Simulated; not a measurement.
Reactions of CH4F2GeO, SMILES `O[C](F)(F)[GeH3]`.

Gas-phase electronic energies from the program, PBE0-D4/def2-TZVP geometries. CCSD(T)/CBS adds triple-zeta CCSD(T) − MP2 to the extrapolated MP2 energy (def2 sets, frozen cores). This one scheme is used for every species. DFT in def2-TZVPP. For Ge outer-core shells are correlated without core-valence functions, which leaves a few kJ/mol of doubt a bond. Scalar relativity is left out up to krypton. One conformer a species, not always the lowest.

```
                                                               reaction  PBE-D4 (kcal/mol)  MP2/CBS(def2) (kcal/mol)  B2PLYP (kcal/mol)  ωB97M-V (kcal/mol)  CCSD(T)/CBS(def2) (kcal/mol)
                               `O[C](F)(F)[GeH3]` → `O[CH](F)[GeH2][F]`              -18.8                     -23.4              -22.1               -20.0                         -21.6
                    `O[C](F)(F)[GeH3]` + NH₃ → `N[C](F)(F)[GeH3]` + H₂O                1.1                      -0.5                1.4                 1.5                           0.1
                    `O[C](F)(F)[GeH3]` + NH₃ → `N[C](O)(F)[GeH3]` + H–F                1.1                      -3.1                1.0                 1.0                          -1.4
    `O[C](F)(F)[GeH3]` + `O[SiH](F)S` → `O[SiH](F)[S][GeH3]` + `OC(F)F`              -23.1                     -26.1              -24.4               -24.1                         -24.4
                               `O[C](F)(F)[GeH3]` → `[GeH2]` + `OC(F)F`               28.8                      31.2               25.5                26.4                          28.1
`O[C](F)(F)[GeH3]` + `FC1O[SiH2]1` → `F[C@H]1O[Si@H]1[GeH3]` + `OC(F)F`              -18.6                     -17.5              -17.5               -16.6                         -17.6
                    `O[C](F)(F)[GeH3]` + H–F → `F[C](F)(F)[GeH3]` + H₂O               -1.1                       0.2               -1.6                -1.8                          -0.6
                          `O[C](F)(F)[GeH3]` + H–F → `OC(F)(F)F` + GeH₄               -4.2                      -1.3               -6.1                -6.8                          -3.1
```

Largest T1 diagnostic: 0.015, for `FC1O[SiH2]1`.

Wall-clock times of runs on species here (2 to 11 atoms): PBE-D4/def2-TZVPP single point (16 runs), 0.2 to 2.9 s each; PBE0-D4/def2-TZVPP single point (16 runs), 0.15 to 3.9 s each; B97M-V/def2-TZVPP single point (12 runs), 0.45 to 11 s each; PBE0-D4/def2-TZVP relaxation (16 runs), 0.76 to 77 s each; PBE0-D4/def2-TZVP vibrational analysis (12 runs), 0.8 s to 3 min each; CCSD(T)/def2-TZVPP single point (16 runs), 0.25 s to 5.6 min each. They ran on 2 to 4 threads of various AMD EPYC, Arm Neoverse and Intel Xeon processors (where recorded). Some hosts were shared with other jobs. The program was a development build.
